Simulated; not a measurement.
Neutral berkelium inside a hard spherical wall (all orbitals vanish at R), configuration held at [Rn] 5f9 7s2 and not refilled when levels cross. Method: scalar-relativistic Kohn-Sham, PBE, spin-polarised, spherical densities, finite nucleus; open shells are filled with parallel spins first (spin-orbit coupling, left out, can overturn this in heavy ions); Fermi nuclear charge, rms radius 5.82 fm (estimated from 0.836 A^(1/3) + 0.57 fm); computed with a radial shooting solver on a logarithmic mesh with Libxc functionals. Eigenvalues in eV for spin up, with the zero of energy where the potential of the charges vanishes at infinity; a dash marks a level that is unbound or too diffuse for the functional's potential to be trusted. A positive occupied level is held by the wall or, in an anion where self-interaction has pushed it up, behind a barrier. The pressure on the wall is -dE/dV.

| R (bohr) | E (hartree) | kinetic (hartree) | e(6s) | e(6p) | e(5f) | e(7s) | e(6d, empty) | e(7p, empty) | pressure (GPa) |
|---|---|---|---|---|---|---|---|---|---|
| free | -32048.2444 | 38540.972 | -55.371 | -24.556 | -4.721 | -4.049 | -1.108 | -0.926 | 0 |
| 20 | -32048.2444 | 38540.972 | -55.371 | -24.556 | -4.721 | -4.049 | -1.107 | -0.924 | < 0.0001 |
| 15 | -32048.2444 | 38540.972 | -55.369 | -24.554 | -4.720 | -4.048 | -1.104 | -0.901 | 0.000139 |
| 12 | -32048.2442 | 38540.976 | -55.344 | -24.529 | -4.695 | -4.028 | -1.072 | -0.792 | 0.00471 |
| 8 | -32048.2297 | 38541.085 | -54.798 | -23.992 | -4.158 | -3.529 | -0.496 | 0.474 | 0.514 |
| 5 | -32047.9646 | 38542.354 | -51.550 | -20.929 | -0.908 | 1.399 | 3.374 | 9.526 | 28.0 |
| 3 | -32044.3732 | 38557.774 | -36.285 | -5.686 | 16.018 | 41.708 | 26.223 | 67.257 | 1680 |
| 2 | -32021.0991 | 38643.714 | 14.262 | 57.551 | 68.439 | 207.11 | 115.59 | 266.22 | 36300 |
| 1.5 | -31950.7653 | 38880.732 | 140.31 | 217.83 | 164.75 | 556.02 | 316.02 | 658.10 | 292000 |

Run times: 9 timed runs behind this took 0.28 to 0.35 s of wall time each (median 0.33 s), on one thread (processor not recorded).
